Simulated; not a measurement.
Reactions of FH4InOSSi, SMILES `[F][In]([SH])[O][SiH3]`.

Program: an electronic-structure code. Geometries: PBE0-D4/def2-TZVP. ΔE: electronic, gas phase. CCSD(T)/CBS adds triple-zeta CCSD(T) − MP2 to the extrapolated MP2 energy (def2 sets, frozen cores). This one scheme is used for every species. Functionals use def2-TZVPP. B3LYP here is the variant with VWN-RPA as its local correlation; programs differ in this. Elements past krypton have def2 core potentials. For In, Sn outer-core shells are correlated without core-valence functions, which leaves a few kJ/mol of doubt a bond. Each species was taken in one conformer, which may not be the lowest.

```tsv
reaction	CCSD(T)/CBS(def2) (eV)
`[F][In]([SH])[O][SiH3]` + `[OH][Al]([F])[SH]` → `[F][Al]([SH])[O][SiH3]` + `[OH][In]([F])[SH]`	-0.10
`[F][In]([SH])[O][SiH3]` + `CBS` → `CBS[SiH3]` + `[OH][In]([F])[SH]`	0.51
`[F][In]([SH])[O][SiH3]` + `CN(C)[SiH]` → `C[N](C)[In]([F])[SH]` + `[SiH]O[SiH3]`	?
`[F][In]([SH])[O][SiH3]` + CH₃OH → `C[O][In]([F])[SH]` + `O[SiH3]`	0.23
`[F][In]([SH])[O][SiH3]` + `CCBO` → `CCBO[SiH3]` + `[OH][In]([F])[SH]`	0.16
`[F][In]([SH])[O][SiH3]` + `N=C(F)F` → `FC(F)=N[SiH3]` + `[OH][In]([F])[SH]`	0.53
`[F][In]([SH])[O][SiH3]` + `OC(F)(F)F` → `FC(F)(F)O[SiH3]` + `[OH][In]([F])[SH]`	0.17
`[F][In]([SH])[O][SiH3]` + `[OH][SnH3]` → `[SiH3][O][SnH3]` + `[OH][In]([F])[SH]`	?
```

(1) Fill in the missing values. (Estimate.)

Largest T1 diagnostic: 0.016, for `C[O][In]([F])[SH]`.

## Answers

(1) The calculation gave: `[F][In]([SH])[O][SiH3]` + `CN(C)[SiH]` → `C[N](C)[In]([F])[SH]` + `[SiH]O[SiH3]`: +0.22 eV; `[F][In]([SH])[O][SiH3]` + `[OH][SnH3]` → `[SiH3][O][SnH3]` + `[OH][In]([F])[SH]`: -0.06 eV.

Wall times of runs on species here (5 to 14 atoms): PBE0-D4/def2-TZVPP single point (20 runs), 0.8 to 6.5 s each on 2 to 4 threads, plus one NVIDIA H100 GPU for one of the runs; PBE0-D4/def2-TZVP vibrational analysis (18 runs), 21 s to 4.4 min each on 2 to 4 threads. They ran on various AMD EPYC, Arm Neoverse and Intel Xeon processors (where recorded). Some hosts and some GPUs were shared, and the program was a development build.
